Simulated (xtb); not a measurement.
Here is a job for xtb: trichloroethylene in its triplet state, an excited state (the ground state is a singlet).
```
$ xtb mol.xyz --gfn 2 --uhf 2 --opt vtight --json

# file mol.xyz
6

Cl     1.86322603     1.04078892    -0.01980277
C      0.69250655    -0.28963833    -0.08280280
C     -0.56028651     0.05841052     0.00120822
Cl    -1.30334102     1.69446584     0.04386611
Cl    -1.74256021    -1.20222448    -0.01916120
H      0.98305666    -1.26468815    -0.06833869
```

What does this run give for the total energy at the end of the optimisation, dipole moment?


```
Quantity                                           Value
-------------------------------------------  -----------
total energy at the end of the optimisation  -18.3059 Eh
dipole moment                                     0.86 D
```
